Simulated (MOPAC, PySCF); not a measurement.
In3P3 cluster started as a six-membered ring, neutral singlet in the gas phase. The multiplicity was assumed; other spin states weren't computed. In the def2 sets core potentials replace the inner electrons of In. The geometry has D3h symmetry (within 0.05 Å) and had no frequency check at the DFT level, so a distortion to lower symmetry isn't ruled out.

Cartesian coordinates (Å):
```xyz
6

In     1.7969    -0.0007    -0.0003
P      1.3823     2.3918    -0.0009
In    -0.8978     1.5566     0.0000
P     -2.7625     0.0012     0.0012
In    -0.8991    -1.5558     0.0002
P      1.3803    -2.3930    -0.0003
```
Charge 0, spin multiplicity 1.

All levels are single points at this geometry (PBE0-D3(BJ)/def2-SVP); Pople sets use spherical d functions. Orbital energies aren't observables, and empty levels follow the basis.

```
level                                   HOMO (eV)  LUMO (eV)  gap (eV)  dipole (D)  vertical IE, Delta-SCF (eV)
--------------------------------------  ---------  ---------  --------  ----------  ---------------------------
CAM-B3LYP-D3(BJ)/def2-SVP in PySCF          -6.88      -3.12      3.76        0.00                         7.33
B3LYP/6-31G* (LANL2DZ on In) in PySCF       -5.74      -4.09      1.65        0.00                         7.32
BP86/6-31G* (LANL2DZ on In) in PySCF        -5.25      -4.72      0.53        0.00                            –
M06-2X/6-31G* (LANL2DZ on In) in PySCF      -6.77      -3.46      3.31        0.00                            –
PBE/6-31G* (LANL2DZ on In) in PySCF         -5.18      -4.66      0.51        0.00                            –
SVWN5/6-31G* (LANL2DZ on In) in PySCF       -5.25      -4.72      0.54        0.00                            –
HF/6-31G* (LANL2DZ on In) in PySCF          -7.81      -1.50      6.31        0.00                            –
PM6 in MOPAC                                -7.95      -1.84      6.11        0.00                            –
PM7 in MOPAC                               -10.84      -4.61      6.23        0.00                            –
```
